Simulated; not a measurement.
Values are calculated unless marked as measured or tabulated.
Ba3+, 53 electrons, occupied as [Kr] 4d10 5s1.75 5p5 4f0.25 (fractional occupations, a model configuration). Level of theory: Dirac Kohn-Sham, LDA (Slater exchange, Perdew-Wang correlation), spin-unpolarised, spherical densities, finite nucleus; open shells fill j = l - 1/2 first; Fermi nuclear charge, rms radius 4.8378 fm (a radial shooting solver on a logarithmic mesh with Libxc functionals).

Unscreened Slater integrals over Kohn-Sham orbitals (cm^-1). Large and small components are both included. Empty in this configuration: 5d3/2.

integral,value
"F0(4f5/2,4f5/2)",157550
"F2(4f5/2,4f5/2)",71259
"F4(4f5/2,4f5/2)",43989
"F0(4f5/2,5p3/2)",120230
"F2(4f5/2,5p3/2)",48540
"G2(4f5/2,5p3/2)",31971
"G4(4f5/2,5p3/2)",23564
"F0(4f5/2,5p1/2)",123700
"G2(4f5/2,5p1/2)",34528
"F0(4f5/2,5s1/2)",133170
"G3(4f5/2,5s1/2)",33893
"F0(4f5/2,5d3/2)",96425
"F2(4f5/2,5d3/2)",32299
"G1(4f5/2,5d3/2)",22083
"G3(4f5/2,5d3/2)",16394
"F0(5p3/2,5p3/2)",106240
"F2(5p3/2,5p3/2)",57616
"F0(5p3/2,5p1/2)",108260
"G2(5p3/2,5p1/2)",58368
"F0(5p3/2,5s1/2)",113450
"G1(5p3/2,5s1/2)",75473
"F0(5p3/2,5d3/2)",89672
"F2(5p3/2,5d3/2)",44965
"G1(5p3/2,5d3/2)",53238
"G3(5p3/2,5d3/2)",33242
"F0(5p1/2,5p1/2)",110450
"F0(5p1/2,5s1/2)",116090
"G1(5p1/2,5s1/2)",79444
"F0(5p1/2,5d3/2)",90719
"G1(5p1/2,5d3/2)",50893
"F0(5s1/2,5s1/2)",122970
"F0(5s1/2,5d3/2)",93354
"G2(5s1/2,5d3/2)",33698
"F0(5d3/2,5d3/2)",79775
"F2(5d3/2,5d3/2)",42689

Cost: the calculation behind this took 0.2 s of wall time on one thread of Arm Neoverse N1. The host was shared, so the time is rough.
